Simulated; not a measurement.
Start from `C=C[Se][Si](F)(F)F` and change one atom or group to get `C[Si](F)(F)F`.

PBE0-D4/def2-TZVP geometries, multiplicity 1. Each molecule was computed in one conformer, which needn't be the lowest.

Scalar relativity is left out up to krypton.

```tsv
property	`C=C[Se][Si](F)(F)F`
HOMO–LUMO gap (PBE/def2-TZVPP) / eV	4.39
HOMO–LUMO gap (ωB97M-V/def2-TZVPP) / eV	10.87
size of the dipole moment (PBE/def2-TZVPP) / D	2.27
HOMO energy (B3LYP/def2-TZVPP) / eV	-7.30
size of the dipole moment (ωB97M-V/def2-TZVPP) / D	2.31
HOMO energy (PBE0/def2-TZVPP) / eV	-7.55
```

(1) What does the change do to each property? (An estimate is asked.)

## Answers

(1) The calculation gave: 
```json
{"property": "HOMO–LUMO gap (PBE/def2-TZVPP) / eV", "`C[Si](F)(F)F`": "8.92", "shift": "4.53"}
{"property": "HOMO–LUMO gap (ωB97M-V/def2-TZVPP) / eV", "`C[Si](F)(F)F`": "15.09", "shift": "4.22"}
{"property": "size of the dipole moment (PBE/def2-TZVPP) / D", "`C[Si](F)(F)F`": "2.30", "shift": "0.03"}
{"property": "HOMO energy (B3LYP/def2-TZVPP) / eV", "`C[Si](F)(F)F`": "-10.20", "shift": "-2.90"}
{"property": "size of the dipole moment (ωB97M-V/def2-TZVPP) / D", "`C[Si](F)(F)F`": "2.35", "shift": "0.04"}
{"property": "HOMO energy (PBE0/def2-TZVPP) / eV", "`C[Si](F)(F)F`": "-10.43", "shift": "-2.88"}
```

With PBE0 the HOMO falls by 2.88 eV and the LUMO rises by 1.86 eV, so the gap widens by about 4.74 eV. PBE moves the HOMO by -2.52 eV and ωB97M-V by -3.02 eV. Dipoles are sizes alone; their direction can turn.

B3LYP here is the variant with VWN-RPA as its local correlation; programs differ in this.

Spin–orbit coupling is left out; it splits and shifts lone-pair levels of the heavy atoms by tenths of an eV.

Positive LUMOs are unbound, so they and the gaps depend on the basis.

Wall times of runs on species here (8 to 10 atoms): PBE0-D4/def2-TZVPP single point (2 runs), 1.9 to 3.3 s each on 2 threads, plus one NVIDIA H100 GPU for one of the runs; B97M-V/def2-TZVPP single point, 4.7 s on 2 threads; PBE0-D4/def2-TZVP relaxation (2 runs), 15 to 69 s each on 2 threads, plus one NVIDIA H100 GPU for one of the runs; PBE0-D4/def2-TZVP vibrational analysis, 71 s on 2 threads. The processor was AMD EPYC 7R13 (where recorded). Some hosts and some GPUs were shared, so the times are rough. The program was a development build.
